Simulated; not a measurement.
Consider the formal exchange of groups at the Si–N bond: `N/C=N/[SiH3]` + `C[O][Zn][Cl]` → `[SiH3][O][Zn][Cl]` + `C/N=C\N`.

Computed with an electronic-structure code on PBE0-D4/def2-TZVP structures; ΔE is electronic, products minus reactants. CCSD(T)/CBS is the MP2 limit (def2-TZVPP, def2-QZVPP) plus CCSD(T) − MP2 in def2-TZVPP, frozen cores. Double bonds are as drawn, so ΔE can hold a change between cis and trans. DFT in def2-TZVPP. B3LYP here is the variant with VWN-RPA as its local correlation; programs differ in this. Scalar relativity is left out up to krypton. Each species was taken in one conformer, which may not be the lowest.

```tsv
level	ΔE (kJ/mol)
ωB97M-V	-86.8
PBE-QIDH	-90.6
BLYP	-74.1
B3LYP	-80.6
```

Task: What does CCSD(T)/CBS give? (Best estimate.)

Result: The calculation gave: -94.4 kJ/mol. The listed levels differ from it by 7.6, 3.8, 20.3, 13.8 kJ/mol.

Largest T1 diagnostic among the species: 0.015.

At CCSD(T), def2-SVP lies +4.1 kJ/mol from the extrapolated value and def2-TZVPP +0.1 kJ/mol. Leaving LDA and LC-ωPBE aside and taking each functional with its dispersion term where it has one, the values, not all of them listed here, spread over 15.3 kJ/mol, from PBE-QIDH to PBE-D4. LDA lies −4.0 kJ/mol from PBE without D4. From BLYP to BHLYP (50 % exact exchange), in def2-TZVPP and without D4, ΔE moves by −13.8 kJ/mol.

Wall times of runs on species here (7 to 10 atoms): LC-wPBE/def2-TZVPP single point (4 runs), 1.6 to 2.4 s each; PBE0-D4/def2-TZVP vibrational analysis (4 runs), 68 to 95 s each. They ran on 2 to 4 threads of various AMD EPYC, Arm Neoverse and Intel Xeon processors. The hosts were shared, so the times are rough. The program was a development build.
